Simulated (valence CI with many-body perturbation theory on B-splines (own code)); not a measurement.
Results of a calculation; reference values are marked as such.
**Sensitivity of CI+MBPT for Ds⁹⁷⁺**

Level of theory: configuration interaction combined with many-body perturbation theory (CI+MBPT): three valence electrons over a frozen Dirac-Fock core [Ne], a basis of 6 s, 6 p, 5 d, 3 f, 1 g functions for each j, with the one-electron correlation potential Σ1 (screened to all orders), the two-electron term Σ2, the three-electron term Σ3, Breit, model QED; selected single and double excitations, second order for the rest, scaled by the run's own slope (own B-spline code, finite nucleus).

No measured spectrum was set against this ion. As an estimate, large intervals hold to a few tenths of a per cent, small ones and those within an open d or f shell to about a per cent.

The reference run has the lowest level (3s^2 3p1/2) J=1/2 and an ionisation energy of 18633.6 eV. Its largest variational space holds 2891 state functions.

Levels are named by their leading jj configuration (3d3/2^4 stands for four electrons in 3d with j = 3/2), which in mixed levels can hold well under half, so a name can repeat and another be missing. Letters in brackets count levels of one name in rising energy.

Changed runs:
A. correlating orbitals by l 3 3 3 2 1 → 4 5 1 2 2; size limit of the variational space 10000 → 1500
B. screening of Σ1 on → off; scale of Σ1 1 → 0
C. logarithmic knot step 0.27 → 0.4
D. correlating orbitals by l 3 3 3 2 1 → 2 2 1 1 0; natural orbitals for correlation on → off (bad on purpose)

Excitation energies of the reference run in cm⁻¹, and shifts in cm⁻¹:

| Level | Reference | A | B | C | D |
| --- | --- | --- | --- | --- | --- |
| (3s 3p1/2^2) J=1/2 | 2602550 | +161 | +4025 | +63 | -144 |
| (3s^2 3p3/2) J=3/2 | 22029600 | -152 | -5670 | -65 | -2786 |
| (3s 3p1/2 3p3/2) J=3/2 [a] | 24172100 | -196 | -1684 | -4.7 | -4075 |
| (3s 3p1/2 3p3/2) J=5/2 | 24427200 | -211 | -1677 | -4.0 | -3767 |
| (3s 3p1/2 3p3/2) J=3/2 [b] | 24612000 | -58 | -1848 | -27 | -3450 |
| (3s 3p1/2 3p3/2) J=1/2 | 24835600 | +11 | -1687 | -3.7 | -3025 |
| (3s^2 3d3/2) J=3/2 | 25275100 | -46 | -2075 | -47 | -1929 |
| (3s 3p1/2 3d3/2) J=3/2 [a] | 26954300 | +41 | +1787 | -5.9 | -4451 |
| (3s 3p1/2 3d3/2) J=5/2 | 27233500 | +14 | +1756 | -11 | -4034 |
| (3p1/2^2 3p3/2) J=3/2 | 27269700 | +142 | +2074 | +32 | -3629 |
| (3s 3p1/2 3d3/2) J=1/2 | 27648400 | 0 | +1739 | -12 | -2924 |
| (3s 3p1/2 3d3/2) J=3/2 [b] | 27857500 | +128 | +1892 | +9.2 | -2602 |
| Ionisation energy (eV) | 18633.6 | -0.037 | -1.7 | -0.011 | -0.9 |

Run times: 5 timed runs behind this took 4.9 to 7 s of wall time each (median 6.2 s), on one thread of Arm Neoverse V2. The hosts were shared, so the times are rough.
